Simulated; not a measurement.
`C[O][Ga]([OH])[Br]` + `[NH]=[Ta]([F])([F])[F]` → `C[N]=[Ta]([F])([F])[F]` + `[OH][Ga]([OH])[Br]`  (substitution at a C–O bond)

Program: an electronic-structure code. Geometries: PBE0-D4/def2-TZVP. ΔE: electronic, gas phase. CBS: MP2 limit from def2 TZ/QZ plus the TZ coupled-cluster correction, frozen cores. Elements past krypton have def2 core potentials. For Br, Ga, Ta outer-core shells are correlated without core-valence functions, which leaves a few kJ/mol of doubt a bond. Scalar relativity is left out up to krypton. Each species was taken in one conformer, which may not be the lowest.

`C[O][Ga]([OH])[Br]`:

Z-matrix (Å, degrees):
```
C
O 1 1.409
H 1 1.096 2 113.1
H 1 1.094 2 109.5 3 120.7
H 1 1.094 2 109.5 3 -120.7
Ga 2 1.767 1 124.4 3 0.6
Br 6 2.265 2 121.2 1 -0.0
O 6 1.768 2 119.0 1 180.0
H 8 0.961 6 112.2 2 -0.0
```

`[NH]=[Ta]([F])([F])[F]`:

```xyz
6

N     0.288   -1.245    0.213
Ta   -0.101    0.439   -0.075
F    -0.173    1.319    1.579
F     1.239    1.178   -1.157
F    -1.764    0.522   -0.937
H     0.511   -2.212    0.377
```

`C[N]=[Ta]([F])([F])[F]`:

```xyz
9

C     1.491    0.408    0.509
N     0.191    0.053    0.065
Ta   -1.414   -0.387   -0.482
F    -1.377   -0.463   -2.361
F    -2.607    0.936    0.120
F    -1.831   -2.065    0.257
H     1.467    1.342    1.080
H     2.168    0.548   -0.340
H     1.911   -0.372    1.152
```

`[OH][Ga]([OH])[Br]`:

Cartesian coordinates in Å:
```
O 0.777 -0.446 1.218
Ga -0.072 -0.095 -0.299
O -1.003 1.401 -0.432
Br 0.006 -1.510 -2.065
H 1.259 -1.277 1.208
H -0.967 1.927 0.372
```

```json
{"species": "`C[O][Ga]([OH])[Br]`", "CCSD(T)/CBS(def2) energy (Eh)": "-4688.17187"}
{"species": "`[NH]=[Ta]([F])([F])[F]`", "CCSD(T)/CBS(def2) energy (Eh)": "-411.80267"}
{"species": "`C[N]=[Ta]([F])([F])[F]`", "CCSD(T)/CBS(def2) energy (Eh)": "-451.05831"}
{"species": "`[OH][Ga]([OH])[Br]`", "CCSD(T)/CBS(def2) energy (Eh)": "-4648.93401"}
```

Q: Work out ΔE.

A: ΔE = (-451.05831) + (-4648.93401) − (-4688.17187) − (-411.80267) = -0.01778 Eh = -46.7 kJ/mol.

Largest T1 diagnostic among the species: 0.019.

Leaving LDA and LC-ωPBE aside and taking each functional with its dispersion term where it has one, the values, not all of them listed here, spread over 9.8 kJ/mol, from PBE-QIDH to ωB97X-V. In def2-TZVPP, CCSD(T) changes the Hartree–Fock value by −7.6 kJ/mol (the triples alone add −1.0 kJ/mol) and MP2 changes it by −17.8 kJ/mol.

Wall-clock times of runs on species here (6 to 9 atoms): PBE0-D4/def2-TZVPP single point (4 runs), 0.9 to 11 s each on 2 to 4 threads; wB97X-V/def2-TZVPP single point (4 runs), 1.9 to 21 s each on 2 to 4 threads; PBE0-D4/def2-TZVP relaxation (4 runs), 7 to 26 s each on 2 to 4 threads, plus one NVIDIA H100 GPU for one of the runs; PBE0-D4/def2-TZVP vibrational analysis (4 runs), 27 s to 9.2 min each on 2 to 4 threads, plus one NVIDIA H100 GPU for one of the runs. They ran on AMD EPYC 9R45 or Arm Neoverse V1 (where recorded). Some hosts and some GPUs were shared, and the program was a development build.
